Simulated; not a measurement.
The ruthenium ion Ru4+, configuration [Kr] 4d4.

Calculated with a radial shooting solver on a logarithmic mesh with Libxc functionals: Dirac Kohn-Sham, LDA (Slater exchange, Perdew-Wang correlation), spin-unpolarised, spherical densities, point nucleus; open shells are shared between the two j in proportion to 2j + 1.

Energy parts (Ry):
part                        energy
total                  -9046.66090
kinetic                 9412.19415
electron-nucleus      -21742.27038
Hartree                 3538.28248
exchange-correlation    -254.86715

Orbitals (lengths in bohr, moments of r in powers of bohr; <r^-3> diverges for s and p1/2; r(90%) holds 90 % of the orbital's charge):
| orbital | occ. | eigenvalue (Ry) | <r^2> | <r^4> | r(90%) | <r^-3> | small-component weight |
|---|---|---|---|---|---|---|---|
| 1s1/2 | 2 | -1613.277 | 0.001512 | 5.929e-06 | 0.0600 | - | 2.58e-02 |
| 2s1/2 | 2 | -235.3073 | 0.02500 | 0.001078 | 0.225 | - | 5.33e-03 |
| 2p1/2 | 2 | -217.8624 | 0.01878 | 0.0007093 | 0.202 | - | 5.35e-03 |
| 2p3/2 | 4 | -208.2557 | 0.02013 | 0.0008030 | 0.209 | 2798 | 5.16e-03 |
| 3s1/2 | 2 | -44.57724 | 0.1862 | 0.05350 | 0.595 | - | 1.45e-03 |
| 3p1/2 | 2 | -37.80547 | 0.1826 | 0.05420 | 0.598 | - | 1.40e-03 |
| 3p3/2 | 4 | -36.17302 | 0.1924 | 0.06000 | 0.614 | 482.3 | 1.35e-03 |
| 3d3/2 | 4 | -24.14366 | 0.1749 | 0.05842 | 0.609 | 72.15 | 1.24e-03 |
| 3d5/2 | 6 | -23.82504 | 0.1780 | 0.06036 | 0.614 | 68.45 | 1.22e-03 |
| 4s1/2 | 2 | -9.33819 | 1.137 | 1.924 | 1.45 | - | 3.62e-04 |
| 4p1/2 | 2 | -7.27283 | 1.320 | 2.682 | 1.58 | - | 3.15e-04 |
| 4p3/2 | 4 | -7.00529 | 1.387 | 2.961 | 1.62 | 79.26 | 3.02e-04 |
| 4d3/2 | 1.6 | -3.84710 | 2.171 | 7.940 | 2.08 | 7.876 | 1.99e-04 |
| 4d5/2 | 2.4 | -3.81304 | 2.204 | 8.177 | 2.10 | 7.447 | 1.96e-04 |
| 4f5/2 | 0 | -1.35407 | 9.340 | 151.0 | 4.40 | 0.1970 | 4.28e-05 |
| 4f7/2 | 0 | -1.35358 | 9.352 | 151.3 | 4.40 | 0.1959 | 4.27e-05 |
| 5s1/2 | 0 | -2.90804 | 6.132 | 53.16 | 3.33 | - | 8.74e-05 |
| 5p1/2 | 0 | -2.35985 | 7.685 | 84.24 | 3.74 | - | 7.32e-05 |
| 5p3/2 | 0 | -2.31047 | 7.977 | 90.61 | 3.81 | 14.77 | 7.13e-05 |
| 5d3/2 | 0 | -1.51791 | 13.55 | 265.6 | 4.99 | 1.575 | 4.97e-05 |
| 5d5/2 | 0 | -1.51105 | 13.68 | 270.5 | 5.02 | 1.502 | 4.94e-05 |

The highest occupied level is 4d5/2 at -51.879 eV. The density falls to 0.001 e/bohr^3 at r = 3.01 bohr. For comparison, the ionisation energy in NIST's Atomic Spectra Database is 59 eV (theoretical). In exact Kohn-Sham theory the highest level is minus the ionisation energy, but local and semilocal functionals leave it too shallow, through self-interaction and a potential that decays too fast; potentials with the right tail come closer. Summed over all electrons, <r^2> = 22.67 bohr^2, which gives a Langevin (diamagnetic) susceptibility term of -18 x 10^-6 cm^3/mol.

Beside tabulated values, note that spin-unpolarised runs miss the spin-polarisation part of the exchange energy of open shells.

The run behind this took 0.16 s of wall time on one thread (processor not recorded).
